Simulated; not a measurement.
Task: Predict a relaxed structure of GeH2Me(NHMe) (C₂H₉GeN), charge 0, singlet, at PBE-D4/def2-SVP.

Result: 
Cartesian coordinates in Å:
```
C 0.4862 -1.9859 -0.9961
C -0.7320 1.6751 1.2218
Ge 0.4084 -0.0382 -0.7791
N -0.4801 0.3005 0.8171
H -0.4458 0.6422 -1.8858
H 1.8556 0.5658 -0.8401
H 0.9498 -2.2476 -1.9674
H -0.5348 -2.4120 -0.9590
H 1.0929 -2.4430 -0.1894
H -0.1129 -0.2613 1.5926
H 0.1713 2.2680 1.5168
H -1.2186 2.2276 0.3897
H -1.4400 1.7089 2.0789
```
 This is one stationary point.

The PBE-D4/def2-SVP relaxation behind this (13 atoms in its input) took 21 s (wall time) on 2 threads of Intel Xeon Platinum 8259CL. The host was shared, and the program was a development build.
